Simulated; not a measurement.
Calculated with an electronic-structure code (gas phase, PBE0-D4/def2-TZVP geometries, no zero-point term in ΔE). CCSD(T)/CBS adds triple-zeta CCSD(T) − MP2 to the extrapolated MP2 energy (def2 sets, frozen cores). This one scheme is used for every species. Functionals use def2-TZVPP. B3LYP here is the variant with VWN-RPA as its local correlation; programs differ in this. HSE06 is defined as in plane-wave codes. Triplets are unrestricted, without spin–orbit coupling. def2 core potentials past Kr. For Sn outer-core shells are correlated without core-valence functions, which leaves a few kJ/mol of doubt a bond. Each species was taken in one conformer, which may not be the lowest.

Reaction (formal loss of a carbene): `[CH3][SnH]([OH])[F]` → `[CH2]` (triplet) + `[OH][SnH2][F]`

```
             level  ΔE (eV)  difference from CCSD(T)/CBS
       LDA (SPW92)     5.59                         0.62
            PBE-D4     4.96                        -0.01
           BLYP-D4     4.83                        -0.14
         r2SCAN-D4     4.68                        -0.29
           PBE0-D4     4.87                        -0.10
          B3LYP-D4     4.82                        -0.15
        r2SCANh-D4     4.65                        -0.32
        r2SCAN0-D4     4.63                        -0.34
          HSE06-D4     4.87                        -0.10
          BHLYP-D4     4.70                        -0.27
      CAM-B3LYP-D4     4.85                        -0.12
           ωB97X-V     4.99                         0.02
           ωB97M-V     4.93                        -0.04
            B2PLYP     4.82                        -0.15
          PBE-QIDH     4.87                        -0.10
               PBE     4.90                        -0.07
            revPBE     4.66                        -0.31
              BLYP     4.71                        -0.26
            r2SCAN     4.66                        -0.31
              PBE0     4.81                        -0.16
             B3LYP     4.73                        -0.24
             HSE06     4.82                        -0.15
             BHLYP     4.62                        -0.35
         CAM-B3LYP     4.80                        -0.17
           LC-ωPBE     4.77                        -0.20
RPA@PBE/def2-TZVPP     4.72                        -0.25
      MP2/def2-SVP     4.73                        -0.24
     CCSD/def2-SVP     4.52                        -0.45
  CCSD(T)/def2-SVP     4.60                        -0.37
     HF/def2-TZVPP     3.33                        -1.64
    MP2/def2-TZVPP     4.99                         0.02
SCS-MP2/def2-TZVPP     4.96                        -0.01
   CCSD/def2-TZVPP     4.69                        -0.28
CCSD(T)/def2-TZVPP     4.81                        -0.16
     HF/def2-QZVPP     3.33                        -1.64
    MP2/def2-QZVPP     5.08                         0.11
SCS-MP2/def2-QZVPP     5.06                         0.09
      HF/CBS(def2)     3.33                        -1.64
     MP2/CBS(def2)     5.14                         0.17
    CCSD/CBS(def2)     4.84                        -0.13
       CCSD(T)/CBS     4.97                            0
```

Largest T1 diagnostic among the species: 0.014.

The D4 term adds +0.09 eV with B3LYP and +0.05 eV with PBE0; it sums over pairs of atoms, weighted by their polarisabilities, and B3LYP, whose exchange is more repulsive, gets the larger term. From r2SCAN to r2SCAN0 (25 % exact exchange), in def2-TZVPP and without D4, ΔE moves by −0.05 eV.

CCSD(T)/CBS has its own doubt, a few kJ/mol and more with outer-core shells, so smaller differences from it don't rank the levels.

Wall-clock times of runs on species here (3 to 9 atoms): LC-wPBE/def2-TZVPP single point, 0.55 s on 2 threads; BHLYP-D4/def2-TZVPP single point (3 runs), 0.41 to 1.7 s each on 2 to 4 threads; CCSD(T)/def2-SVP single point (3 runs), 0.46 to 3.2 s each on 2 to 4 threads; r2SCAN0-D4/def2-TZVPP single point (3 runs), 0.81 to 2.5 s each on 2 to 4 threads; wB97M-V/def2-TZVPP single point (3 runs), 1.6 to 6 s each on 2 to 4 threads; PBE0-D4/def2-TZVP vibrational analysis (3 runs), 1.9 to 81 s each on 2 to 4 threads. The processor was AMD EPYC 7R13 (where recorded). Some hosts were shared, so the times are rough. The program was a development build.
